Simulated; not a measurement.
One change: `S[SiH2]BCl` becomes `SCBCl`.

PBE0-D4/def2-TZVP geometries, multiplicity 1. Each molecule was computed in one conformer, which needn't be the lowest.

```json
{"property": "HOMO energy (PBE0/def2-TZVPP) / eV", "`S[SiH2]BCl`": "-7.34"}
{"property": "HOMO energy (ωB97M-V/def2-TZVPP) / eV", "`S[SiH2]BCl`": "-9.45"}
{"property": "HOMO energy (PBE/def2-TZVPP) / eV", "`S[SiH2]BCl`": "-6.17"}
{"property": "HOMO–LUMO gap (PBE/def2-TZVPP) / eV", "`S[SiH2]BCl`": "2.87"}
{"property": "LUMO energy (PBE/def2-TZVPP) / eV", "`S[SiH2]BCl`": "-3.30"}
{"property": "zero-point energy (PBE0-D4/def2-TZVP) / kJ/mol", "`S[SiH2]BCl`": "106.1"}
```

Problem. Give the same properties after the change, and the shifts. (Best estimate.)

Solution. The calculation gave: 
```csv
property,`SCBCl`,shift
HOMO energy (PBE0/def2-TZVPP) / eV,-6.98,0.36
HOMO energy (ωB97M-V/def2-TZVPP) / eV,-9.23,0.22
HOMO energy (PBE/def2-TZVPP) / eV,-5.71,0.46
HOMO–LUMO gap (PBE/def2-TZVPP) / eV,3.11,0.24
LUMO energy (PBE/def2-TZVPP) / eV,-2.60,0.70
zero-point energy (PBE0-D4/def2-TZVP) / kJ/mol,131.3,25.2
```

With PBE0 the HOMO rises by 0.36 eV and the LUMO rises by 0.80 eV, so the gap widens by about 0.44 eV. PBE moves the HOMO by 0.46 eV and ωB97M-V by 0.22 eV.

Positive LUMOs are unbound, so they and the gaps depend on the basis.

Wall-clock times of runs on species here (8 atoms): PBE0-D4/def2-TZVPP single point (2 runs), 2.7 to 5 s each; PBE0-D4/def2-TZVP vibrational analysis (2 runs), 93 s to 2.8 min each. They ran on 2 threads of AMD EPYC 9R14 or Intel Xeon Platinum 8259CL. The hosts were shared, so the times are rough. The program was a development build.
